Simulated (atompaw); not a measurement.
## Building the PAW (atompaw) potential for Hf (Z = 72) (PBE, scalar-relativistic).

atompaw 4.2.0.5 was run on this input:

```
Hf 72
GGA-PBE scalarrelativistic loggrid 2001 logderivrange -5 5 251
6 6 5 4 0 0
6 0 1
6 1 1
5 2 2
0 0 0
c
c
c
c
c
v
c
c
c
v
v
c
c
v
c
2
2.90 2.10 2.45 2.00
y
0.95
n
n
y
0.65
n
custom rrkj gramschmidtortho gaussian
3 0 troulliermartins
2.90
2.90
2.40
2.00
1.95
2.90
PWSCFOUT
UPFDX 0.0125d0 UPFXMIN -7.d0 UPFZMESH 72.d0
END
```

Command:

```bash
atompaw < Hf.input > Hf.log
```

Resulting log (summary file):

```
[... start of the log left out ...]
   Valence                  :     -663.67571199396434

 PAW parameters:
       lmax =            2
         rc =    2.9036925835475049
        irc =         1515
   rc_shape =    2.1070452476132338
    rc_vloc =    2.4650787353606827
    rc_core =    2.0087706544523072
   Vloc: Norm-conserving Troullier-Martins with l= 3;e=   0.0000E+00
   Projector type: RRKJ pseudization + Gram-Schmidt ortho.
   Gaussian compensation charge shape with gausstol =   1.0000E-04

 Number of basis functions     6
 No.   n  nodes  l      Energy         Cp coeff         Occ
  1    6    5    0   -0.4411146E+00  0.1000000E+01  0.1000000E+01
  2  999    6    0    0.9500000E+00  0.1193021E-01  0.0000000E+00
  3    5    3    1   -0.2722499E+01  0.1000000E+01  0.6000000E+01
  4    6    4    1   -0.1515821E+00 -0.8707666E+00  0.1000000E+01
  5    5    2    2   -0.2850538E+00  0.1000000E+01  0.2000000E+01
  6  999    3    2    0.6500000E+00 -0.2724738E+00  0.0000000E+00

 Eigenvalues of overlap operator (in the basis of projectors):
    1       -2.49187516E+00
    2        2.21939953E-02
    3        3.73369071E-01
    4        1.49150263E+00
    5        1.51673694E+00
    6        9.64543382E+00

The overlap operator has at least one negative eigenvalue!
It might be not positive definite...
Program is stopping.
This probably means that your projectors are too similar
or that your PAW basis is incomplete.
Advice: try to change your input parameters (f.i. : reference energies).
```

The run stopped because the overlap operator built from these waves and projectors is not positive definite.

The run took about 46 s on one core of a shared server CPU.
